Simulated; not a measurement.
Charge is removed step by step from the 5d down level of neutral oganesson, starting from [Xe] 4f14 5d(up 5, down 5) 5f14 6s2 6p6 6d10 7s2 7p6. Method: scalar-relativistic Kohn-Sham, PBE, spin-polarised, spherical densities, point nucleus; computed with a radial shooting solver on a logarithmic mesh with Libxc functionals.

removed (e)	E - E(0) (eV)	eigenvalue (eV)	E minus straight line (eV)
0	0.000	-391.23	0.000
0.125	48.981	-394.09	-1.279
0.25	98.320	-396.97	-2.200
0.375	148.02	-399.89	-2.759
0.5	198.09	-402.83	-2.952
0.625	248.52	-405.81	-2.776
0.75	299.33	-408.80	-2.227
0.875	350.52	-411.82	-1.303
1	402.08	-414.87	0.000

Removing the whole electron costs 402.08 eV by Delta-SCF, against 391.23 eV from minus the eigenvalue at the starting occupation. Slater's transition state (half an electron removed) gives 402.83 eV. Integrating minus the eigenvalue over the occupation (Janak's theorem) gives 402.91 eV. In this scalar-relativistic scheme the density is built from large components alone, so the theorem holds only approximately. The mean slope of the eigenvalue, de/dn, is 23.6 eV per electron.

Timing: 9 timed runs behind this needed 0.55 to 0.56 s of wall time each (median 0.55 s), on one thread (processor not recorded).
